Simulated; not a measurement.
`C[S][Zn][Cl]` + H–F → `C[S][Zn][F]` + HCl at 298.15 K and 1 bar (ligand exchange at a Zn–Cl bond).

Program: an electronic-structure code. Geometries: PBE0-D4/def2-TZVP. ΔE: electronic, gas phase. CCSD(T)/CBS adds triple-zeta CCSD(T) − MP2 to the extrapolated MP2 energy (def2 sets, frozen cores). This one scheme is used for every species. Scalar relativity is left out up to krypton. Each species was taken in one conformer, which may not be the lowest.

```json
{"species": "`C[S][Zn][Cl]`", "CCSD(T)/CBS energy (Eh)": "-2675.87800", "H − E (kJ/mol)": "125.1", "S (J/(mol·K))": "349.6"}
{"species": "H–F", "CCSD(T)/CBS energy (Eh)": "-100.39570", "H − E (kJ/mol)": "33.5", "S (J/(mol·K))": "173.6"}
{"species": "`C[S][Zn][F]`", "CCSD(T)/CBS energy (Eh)": "-2315.86770", "H − E (kJ/mol)": "126.2", "S (J/(mol·K))": "337.1"}
{"species": "HCl", "CCSD(T)/CBS energy (Eh)": "-460.38127", "H − E (kJ/mol)": "26.6", "S (J/(mol·K))": "186.8"}
```

H − E and S are ideal-gas, rigid-rotor, harmonic terms from PBE0-D4/def2-TZVP, for one conformer and one mirror image of each species. 1 Eh = 2625.50 kJ/mol, R = 8.31446 J/(mol·K).

**Question.** By hand: ΔE, ΔH, ΔS and ΔG.

**Answer.** ΔE = (-2315.86770) + (-460.38127) − (-2675.87800) − (-100.39570) = 0.02473 Eh = 64.9 kJ/mol. Δ(H − E) = 126.2 + 26.6 − 125.1 − 33.5 = -5.8, so ΔH = 59.1 kJ/mol. ΔS = 337.1 + 186.8 − 349.6 − 173.6 = 0.7 J/(mol·K). ΔG = 59.1 − 298.15 × (0.7)/1000 = 58.9 kJ/mol.

**Question.** By hand: the equilibrium constant, and the temperature at which ΔG would vanish if ΔH and ΔS stayed fixed.

**Answer.** log₁₀ K = −ΔG/(RT ln 10) = -10.3. ΔG = 0 at ΔH/ΔS = 84429 K, far beyond where these terms or the molecules hold.

The number of gas molecules stays the same, so ΔS is small and ΔH decides. A doubt of 5 kJ/mol in ΔE shifts log₁₀ K by 0.9 here. Other conformers and mirror images would add mixing entropy, several J/(mol·K) or more a flexible species. These are equilibria of isolated gas molecules and say nothing of rates. Largest T1 diagnostic: 0.015 (customary marks: 0.02 for closed shells, 0.045 for open ones).

Wall times of runs on species here (2 to 7 atoms): PBE0-D4/def2-TZVP relaxation (4 runs), 0.65 to 31 s each; PBE0-D4/def2-TZVP vibrational analysis (4 runs), 1.2 to 71 s each. They ran on 2 to 4 threads of Arm Neoverse V2 or Intel Xeon 6975P-C (where recorded). Some hosts were shared with other jobs. The program was a development build.
